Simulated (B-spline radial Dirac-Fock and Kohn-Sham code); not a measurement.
# How the settings move the core levels of Th

ΔSCF core binding energies without Breit or QED terms, calculated with an atomic code on a B-spline grid. Keys: rel is the Hamiltonian (dirac, or spin-free x2c and nr, where L3 and M5 stand for the whole 2p and 3d shells), method is hf or an exchange,correlation pair (spin-unpolarised, also for the hole states), nuc the nuclear model, radius_factor scales its radius, rmax is the box in bohr, h the logarithmic mesh step, order the B-spline order, points the quadrature points per cell, c_factor scales the speed of light, and damp, ndamp, maxit and tol steer the iteration. The run stops when the commutator error falls below 10·tol·max(1, Z/10), or the numerical noise floor, and the energy has settled to about 1e-8 Ha; the virial ratio is −V/T.

Base input:

```json
{"items": [{"Z": 90, "q": 0, "cfg": [[1, 0, 2], [2, 0, 2], [2, 1, 6], [3, 0, 2], [3, 1, 6], [3, 2, 10], [4, 0, 2], [4, 1, 6], [4, 2, 10], [4, 3, 14], [5, 0, 2], [5, 1, 6], [5, 2, 10], [6, 0, 2], [6, 1, 6], [6, 2, 2], [7, 0, 2]], "A": 232, "rrms": 5.7848, "do": "settings", "holes": ["K", "L3", "M5"],
  "settings": [{"rel": "dirac", "method": "hf", "nuc": "fermi", "radius_factor": 1.0, "rmax": 45.0, "h": 0.3, "order": 8, "points": 10, "c_factor": 1.0, "maxit": 60, "damp": 0.5, "ndamp": 3, "tol": 1e-08}]}]}
```

The ground state converged in 12 iterations, with total energy -26510.48837 Ha, virial ratio 1.82738 and highest orbital energy -5.70 eV. ΔSCF binding energies: K (1s) 110332.2 eV, L3 (2p3/2) 16362.4 eV, M5 (3d5/2) 3347.8 eV.

Changes from the base run:

```
                               changed setting  Δ total energy (Ha)   Δ K (eV)  Δ L3 (eV)  Δ M5 (eV)  iterations
                                    rel = "nr"                    ?          ?          ?          ?           ?
     nuc = "sphere"; order = 9; c_factor = 0.8          -1916.04596  +12487.78     +25.37     -73.70          10
                                    damp = 0.8              0.00000       0.00       0.00       0.00          12
                                     order = 7             +0.00032       0.00       0.00       0.00          12
                                c_factor = 0.8          -1916.22662  +12489.55     +25.36     -73.70          10
                                     order = 9             -0.00015       0.00       0.00       0.00          12
rel = "x2c"; radius_factor = 0.5; tol = 0.0001            +52.86810     -34.98    +967.76     +64.56          10
 radius_factor = 0.5; damp = 0.8; tol = 0.0001             -9.27787     +99.05      -0.59      -0.16          10
                                   rmax = 30.0              0.00000       0.00       0.00       0.00          12
                               c_factor = 10.0          +2135.02729  -13689.96    -149.00     +96.74          12
                                       h = 0.5             +1.37850      +3.03      +3.05      +2.91          12
        method = "b88,"; order = 9; damp = 0.8             -8.00060     +85.48     -55.13     -27.97          13
                                   rel = "x2c"            +61.97963    -133.65    +968.25     +64.71          12
                                 nuc = "gauss"             -0.13526      +1.44      -0.01       0.00          12
```

**Question.** What does the change rel = "nr" do?

**Answer.** The total energy moves by +2150.88757 Ha and the binding energies by K -13783.58 eV, L3 -150.90 eV, M5 +97.58 eV; the run takes 12 iterations.
